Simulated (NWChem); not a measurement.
```tsv
	SMILES	formula	geometry optimised at
A	N[SiH2]S[SiH3]	Si2NH7S	PBE-D3(BJ)/def2-SVP
B	[SiH3]BO	BSiH5O	PBE0/def2-SVP
C	C#C[Si](F)(F)Cl	C2HClF2Si	PBE0/def2-SVP
D	Fc1coc(F)c1	C4H2F2O	PBE0/def2-SVP
```

### Question
Rank by dipole moment, lowest first, as NWChem gives it at LDA (Slater exchange, PW92)/6-31G*. Flexible species stand in one conformer each, which need not be the lowest.

### Answer
D (0.16 D), A (1.15 D), B (1.45 D), C (2.53 D)
